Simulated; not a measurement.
Spin states of ZrS, started linear. Each multiplicity (1, 3) was relaxed separately, from its own PBE0/def2-TZVP with def2 ECPs geometry; that of the singlet:

```xyz
2

Zr     0.0582     0.0042    -1.0805
S     -0.0582    -0.0042     1.0805
```

Charge 0. Energies are electronic, without zero-point terms. Runs at multiplicity 5 are not shown (unconverged, doubtful or too high), so this orders the listed states alone. The multiplicity alone is fixed; the spatial state is the one that the search reached.

Results with frozen-core CCSD(T)/def2-TZVP with def2 ECPs (unrestricted):

```tsv
state	ΔE (kcal/mol)	<S²> of the reference	point group	bonding	Hessian
broken-symmetry M_S = 0 state	0.0	0.91	C∞v	same bonds	minimum
triplet	4.9	2.06	C∞v	same bonds	minimum
```

- broken-symmetry M_S = 0 state: Bonds (Å): Zr1–S2 2.179.
- triplet: Bonds (Å): Zr1–S2 2.211.

Frozen orbitals beyond the core potentials: 5. Spin–orbit coupling is left out, which matters for heavy atoms.
broken-symmetry M_S = 0 state: With <S²> = 0.91 for the reference, this M_S = 0 solution mixes singlet and triplet and is not a pure singlet.
broken-symmetry M_S = 0 state: The T1 diagnostic is 0.064, a warning sign for a single-reference method.
